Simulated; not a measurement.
Reactions of C2H8Si2, SMILES `[SiH3][SiH]1CC1`.

Program: an electronic-structure code. Geometries: PBE0-D4/def2-TZVP. ΔE: electronic, gas phase. CCSD(T)/CBS is the MP2 limit (def2-TZVPP, def2-QZVPP) plus CCSD(T) − MP2 in def2-TZVPP, frozen cores. DFT in def2-TZVPP. B3LYP here is the variant with VWN-RPA as its local correlation; programs differ in this. For Ge, Se outer-core shells are correlated without core-valence functions, which leaves a few kJ/mol of doubt a bond. Scalar relativity is left out up to krypton. One conformer a species, not always the lowest.

| reaction | MP2/CBS(def2) (kJ/mol) | B3LYP-D4 (kJ/mol) | HF/CBS(def2) (kJ/mol) | CCSD(T)/CBS(def2) (kJ/mol) |
| --- | --- | --- | --- | --- |
| `[SiH3][SiH]1CC1` + `N=C(F)F` → `FC(F)=N[SiH3]` + `C1C[SiH2]1` | -47 | -40 | -61 | -38 |
| `[SiH3][SiH]1CC1` + `N=C[SeH]` → `N=C([SiH3])[SeH]` + `C1C[SiH2]1` | 8 | 15 | 12 | 13 |
| `[SiH3][SiH]1CC1` + `CCC(C)Cl` → `Cl[SiH2][SiH]1CC1` + `CCCC` | -140 | -135 | -144 | -135 |
| `[SiH3][SiH]1CC1` + `N[SiH2]OP` → `P[SiH]1CC1` + `N[SiH2]O[SiH3]` | -140 | -126 | -139 | -132 |
| `[SiH3][SiH]1CC1` + `COC=O` → `C1C[SiH2]1` + `O=COC[SiH3]` | 29 | 31 | 26 | 31 |
| `[SiH3][SiH]1CC1` + `C#CCS` → `C#CC[SiH3]` + `S[SiH]1CC1` | -116 | -105 | -115 | -107 |
| `[SiH3][SiH]1CC1` + `OC(O)(O)F` → `OC(O)(F)O[SiH3]` + `C1C[SiH2]1` | -81 | -76 | -102 | -75 |
| `[SiH3][SiH]1CC1` + `NC(F)(F)[SiH3]` → `NC(F)([SiH3])[SiH3]` + `F[SiH]1CC1` | -165 | -148 | -153 | -152 |
| `[SiH3][SiH]1CC1` + `[F][Ge]([F])([F])[F]` → `F[SiH]1CC1` + `[F][Ge]([F])([F])[SiH3]` | -96 | -101 | -96 | -95 |

Largest T1 diagnostic: 0.015, for `O=COC[SiH3]`.

Wall times of runs on species here (5 to 14 atoms): PBE0-D4/def2-TZVPP single point (24 runs), 0.8 to 5 s each; PBE0-D4/def2-TZVP vibrational analysis (18 runs), 7 s to 3.8 min each. They ran on 2 to 4 threads of various AMD EPYC, Arm Neoverse and Intel Xeon processors (where recorded). Some hosts were shared with other jobs. The program was a development build.
